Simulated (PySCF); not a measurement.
Cost against size for one kind of job: PySCF 2.14.0, density-fitted response routines, GIAO PBE0/pcSseg-1 NMR shielding, non-relativistic, gas phase; work: shieldings, charges and field gradients. Hardware: an Arm Neoverse V1 with one thread, on a shared host. The host was shared with other jobs, so the times are rough.

```csv
species (SMILES),atoms,electrons,basis functions,SCF cycles,wall time
N#C[CH-]F,5,30,73,13,?
CC[O][GeH2][GeH3],15,94,183,12,?
BCBO[C@@H](C)CCl,19,70,198,14,33 s
CCOC[SiH](Br)Br,15,118,214,12,50 s
CCC[P+](C)(C)CP,25,82,235,12,58 s
```

Estimate the withheld figures.

`N#C[CH-]F`: 3.0 s; `CC[O][GeH2][GeH3]`: 31 s.

With all rows, how does the wall time grow with the number of basis functions N?

A straight line through log(time) against log(N) has slope 2.5 between N = 73 and 235, and the rows scatter about it by a factor of about 1.1 (standard error of the fit). This is a fit to these rows, whose iteration counts differ, not the method's formal scaling.

Which species took longest, and how many times the shortest run?

`CCC[P+](C)(C)CP`, at 58 s: about 19 times the shortest (3.0 s).
